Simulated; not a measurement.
`O/C([SiH3])=C/S` → `C[Si]1(S)CO1`  (isomerisation)

Calculated with an electronic-structure code (gas phase, PBE0-D4/def2-TZVP geometries, no zero-point term in ΔE). CCSD(T)/CBS adds triple-zeta CCSD(T) − MP2 to the extrapolated MP2 energy (def2 sets, frozen cores). DFT in def2-TZVPP. B3LYP here is the variant with VWN-RPA as its local correlation; programs differ in this. Each species was taken in one conformer, which may not be the lowest.

(1) Is it downhill or uphill in electronic energy at CCSD(T)/CBS, and by how much? (Best estimate.)

(2) What do these levels give: B3LYP-D4, ωB97X-V, B2PLYP, PBE, r2SCAN, PBE0, B3LYP, HF/def2-TZVPP, CCSD/def2-TZVPP, CCSD(T)/def2-TZVPP, HF/CBS(def2), MP2/CBS(def2)? (Best estimate.)

Largest T1 diagnostic among the species: 0.013.

Answers

(1) The calculation gave: Downhill: ΔE = -191.9 kJ/mol.

(2) The program gave: B3LYP-D4 -179.3, ωB97X-V -192.5, B2PLYP -188.3, PBE -186.3, r2SCAN -199.0, PBE0 -192.8, B3LYP -181.4, HF/def2-TZVPP -173.9, CCSD/def2-TZVPP -189.4, CCSD(T)/def2-TZVPP -187.9, HF/CBS(def2) -175.6, MP2/CBS(def2) -204.4 kJ/mol.

From PBE to PBE0 (25 % exact exchange), in def2-TZVPP and without D4, ΔE moves by −6.5 kJ/mol. In def2-TZVPP, CCSD(T) changes the Hartree–Fock value by −14.1 kJ/mol (the triples alone add +1.4 kJ/mol) and MP2 changes it by −26.6 kJ/mol.

Wall times of runs on species here (11 atoms): PBE0-D4/def2-TZVPP single point (2 runs), 2.6 to 3.5 s each; wB97X-V/def2-TZVPP single point (2 runs), 7 to 8.5 s each; PBE0-D4/def2-TZVP relaxation (2 runs), 29 to 31 s each; PBE0-D4/def2-TZVP vibrational analysis, 2.8 min. They ran on 4 threads of Arm Neoverse V1 or Arm Neoverse V2. The hosts were shared, so the times are rough. The program was a development build.
